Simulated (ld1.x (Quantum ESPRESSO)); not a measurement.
# Plane-wave convergence, ultrasoft potential for Pt

```json
{
 "Element": "platinum (Pt)",
 "Generator": "ld1.x (Quantum ESPRESSO) 7.5",
 "Type": "ultrasoft",
 "Functional": "Wu–Cohen",
 "Relativity": "fully relativistic",
 "Frozen core": "[Kr] 4d10 4f14 5s2",
 "Valence charge": "16",
 "Reference configuration": "5p6 5d9.5 6s0.5 6p0",
 "Partial waves": "6s (bound): rcut 1.90, rcutus 2.60 bohr; 6s channel at 1.95 Ry: rcut 1.90, rcutus 2.60 bohr; 5p (bound): rcut 1.75, rcutus 2.40 bohr; 6p (bound, empty): rcut 1.75, rcutus 2.40 bohr; 5d (bound): rcut 1.50, rcutus 1.80 bohr; 5d channel at 3.45 Ry: rcut 1.50, rcutus 1.80 bohr",
 "Local potential": "all-electron potential smoothed inside 2.20 bohr (lloc = -1)",
 "Core correction": "none",
 "Augmentation charge": "PSQ, inside the norm-conserving radii"
}
```

Open shells are filled in proportion to 2j + 1 (rel_dist='average').

The pseudo-atom Hamiltonian at the reference potential is diagonalised in spherical Bessel functions j_l(qr) that vanish at 20 bohr, with q² up to the cutoff. All-electron valence levels (Ry): 6s -0.3905, 5p1/2 -4.8322, 6p1/2 -0.0703, 5p3/2 -3.7349, 6p3/2 -0.0382, 5d3/2 -0.4487, 5d5/2 -0.3541.

Task: How do the lowest levels (Ry) of each channel move with the cutoff, and are there ghosts?

Result:

```json
{"cutoff (Ry)": "8", "s #1": "-0.3904", "s #2": "0.0117", "p1/2 #1": "-4.7450", "p1/2 #2": "-0.0697", "p1/2 #3": "0.0538", "p3/2 #1": "-3.6230", "p3/2 #2": "-0.0371", "d3/2 #1": "-0.0355", "d5/2 #1": "-0.0008", "f #1": "0.1141", "Σ f·Δε (mRy)": "4205.9"}
{"cutoff (Ry)": "12", "s #1": "-0.3905", "s #2": "0.0117", "p1/2 #1": "-4.8266", "p1/2 #2": "-0.0702", "p1/2 #3": "0.0537", "p3/2 #1": "-3.7287", "p3/2 #2": "-0.0379", "d3/2 #1": "-0.2554", "d5/2 #1": "-0.1822", "f #1": "0.1141", "Σ f·Δε (mRy)": "1751.3"}
{"cutoff (Ry)": "18", "s #1": "-0.3905", "s #2": "0.0117", "p1/2 #1": "-4.8317", "p1/2 #2": "-0.0702", "p1/2 #3": "0.0537", "p3/2 #1": "-3.7344", "p3/2 #2": "-0.0379", "d3/2 #1": "-0.4040", "d5/2 #1": "-0.3134", "f #1": "0.1141", "Σ f·Δε (mRy)": "405.4"}
{"cutoff (Ry)": "25", "s #1": "-0.3905", "s #2": "0.0117", "p1/2 #1": "-4.8322", "p1/2 #2": "-0.0702", "p1/2 #3": "0.0537", "p3/2 #1": "-3.7348", "p3/2 #2": "-0.0379", "d3/2 #1": "-0.4395", "d5/2 #1": "-0.3458", "f #1": "0.1141", "Σ f·Δε (mRy)": "82.7"}
{"cutoff (Ry)": "35", "s #1": "-0.3905", "s #2": "0.0117", "p1/2 #1": "-4.8322", "p1/2 #2": "-0.0702", "p1/2 #3": "0.0537", "p3/2 #1": "-3.7349", "p3/2 #2": "-0.0380", "d3/2 #1": "-0.4482", "d5/2 #1": "-0.3536", "f #1": "0.1141", "Σ f·Δε (mRy)": "5.0"}
{"cutoff (Ry)": "45", "s #1": "-0.3905", "s #2": "0.0117", "p1/2 #1": "-4.8322", "p1/2 #2": "-0.0702", "p1/2 #3": "0.0537", "p3/2 #1": "-3.7349", "p3/2 #2": "-0.0380", "d3/2 #1": "-0.4484", "d5/2 #1": "-0.3538", "f #1": "0.1141", "Σ f·Δε (mRy)": "3.4"}
{"cutoff (Ry)": "55", "s #1": "-0.3905", "s #2": "0.0117", "p1/2 #1": "-4.8322", "p1/2 #2": "-0.0702", "p1/2 #3": "0.0537", "p3/2 #1": "-3.7349", "p3/2 #2": "-0.0380", "d3/2 #1": "-0.4487", "d5/2 #1": "-0.3540", "f #1": "0.1141", "Σ f·Δε (mRy)": "0.7"}
{"cutoff (Ry)": "70", "s #1": "-0.3905", "s #2": "0.0117", "p1/2 #1": "-4.8322", "p1/2 #2": "-0.0702", "p1/2 #3": "0.0537", "p3/2 #1": "-3.7349", "p3/2 #2": "-0.0380", "d3/2 #1": "-0.4487", "d5/2 #1": "-0.3541", "f #1": "0.1141", "Σ f·Δε (mRy)": "0.4"}
{"cutoff (Ry)": "400", "s #1": "-0.3905", "s #2": "0.0117", "p1/2 #1": "-4.8322", "p1/2 #2": "-0.0702", "p1/2 #3": "0.0537", "p3/2 #1": "-3.7349", "p3/2 #2": "-0.0380", "d3/2 #1": "-0.4487", "d5/2 #1": "-0.3541", "f #1": "0.1141", "Σ f·Δε (mRy)": "0.0"}
```

Result: no extra level below or beside the all-electron valence levels (s, p1/2, p3/2, d3/2, d5/2, f tested); 10 mRy is reached at 35 Ry and 1 mRy at 55 Ry.

Test run stopped at test 3 of 7 (negative rho).

The run behind this needed 2.8 s of wall time on one thread (processor not recorded).
